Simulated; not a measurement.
Bond length: PBE against B3LYP (VWN5) for 9 species with Si–Si bonds (Å; each level at its own relaxed geometries; where no basis is named, def2-TZVP; DFT functionals carry a dispersion term only where D3 is named).

```
species                                                       quantity    PBE
-----------------------------------------------------  ---------------  -----
H6O2Si2 (SMILES O[SiH2][SiH2]O), singlet               mean Si–Si bond  2.358
F2H4OSi2 (SMILES O[Si@@H](F)[SiH2]F), singlet          mean Si–Si bond  2.361
CH6Cl2Si2 (SMILES C[Si]([SiH3])(Cl)Cl), singlet        mean Si–Si bond  2.350
C2H6OSi2 (SMILES C1=C[SiH2][SiH2]O1), singlet          mean Si–Si bond  2.346
H6S2Si2 (SMILES S[SiH2][SiH2]S), singlet               mean Si–Si bond  2.352
CH8OSi2 (SMILES OC[SiH2][SiH3]), singlet               mean Si–Si bond  2.350
CH6F2Si2 (SMILES FC(F)[SiH2][SiH3]), singlet           mean Si–Si bond  2.349
Ge2H10Si2 (SMILES [SiH3][SiH]([GeH3])[GeH3]), singlet  mean Si–Si bond  2.348
C2H9FSi2 (SMILES CC[Si@@H](F)[SiH3]), singlet          mean Si–Si bond  2.360
```

In which direction, and by how much, should these PBE values differ from B3LYP (VWN5)?

Over these rows PBE lies above B3LYP (VWN5) in 1 and below it in 6. Mean signed difference -0.001 Å (median -0.001), mean absolute 0.002 Å. Range: -0.004 (Ge2H10Si2 (SMILES [SiH3][SiH]([GeH3])[GeH3]), singlet) to +0.004 (F2H4OSi2 (SMILES O[Si@@H](F)[SiH2]F), singlet); nearest: H6O2Si2 (SMILES O[SiH2][SiH2]O), singlet; C2H9FSi2 (SMILES CC[Si@@H](F)[SiH3]), singlet.

```tsv
species	quantity	PBE	B3LYP (VWN5)	PBE − B3LYP (VWN5)
Ge2H10Si2 (SMILES [SiH3][SiH]([GeH3])[GeH3]), singlet	mean Si–Si bond	2.348	2.352	-0.004
CH6F2Si2 (SMILES FC(F)[SiH2][SiH3]), singlet	mean Si–Si bond	2.349	2.352	-0.003
CH8OSi2 (SMILES OC[SiH2][SiH3]), singlet	mean Si–Si bond	2.350	2.352	-0.002
CH6Cl2Si2 (SMILES C[Si]([SiH3])(Cl)Cl), singlet	mean Si–Si bond	2.350	2.351	-0.001
C2H6OSi2 (SMILES C1=C[SiH2][SiH2]O1), singlet	mean Si–Si bond	2.346	2.348	-0.001
H6S2Si2 (SMILES S[SiH2][SiH2]S), singlet	mean Si–Si bond	2.352	2.353	-0.001
H6O2Si2 (SMILES O[SiH2][SiH2]O), singlet	mean Si–Si bond	2.358	2.358	0.000
C2H9FSi2 (SMILES CC[Si@@H](F)[SiH3]), singlet	mean Si–Si bond	2.360	2.360	0.000
F2H4OSi2 (SMILES O[Si@@H](F)[SiH2]F), singlet	mean Si–Si bond	2.361	2.357	+0.004
```

B3LYP (VWN5) is itself an approximate functional, so these are differences between two approximations. How the rows were picked: each rests on the lowest structure that B3LYP (VWN5) found for a species, here main-group singlets alone whose bonds of this kind lie within 0.06 Å of each other, and only if it has the bonds drawn (isomer and cluster sets apart). 27 such values of this class stand on points that pass the checks (modes over 15 cm⁻¹, clear bonding, no singlet with degenerate open orbitals and, where defined, T1 under 0.022 for singlets or 0.03 for open shells and <S²> within 0.1 of the pure value); species with a large T1 in CCSD(T) are not taken. For 24 of them PBE reaches like points (same bonds, angles within 12°, torsions within 30°, angle sums at three-coordinate atoms within 8°) that pass too; the other 3 are left out, so the spread may be understated. These 9, one a species, are a random draw from those not tabulated elsewhere. Differences are taken before rounding.
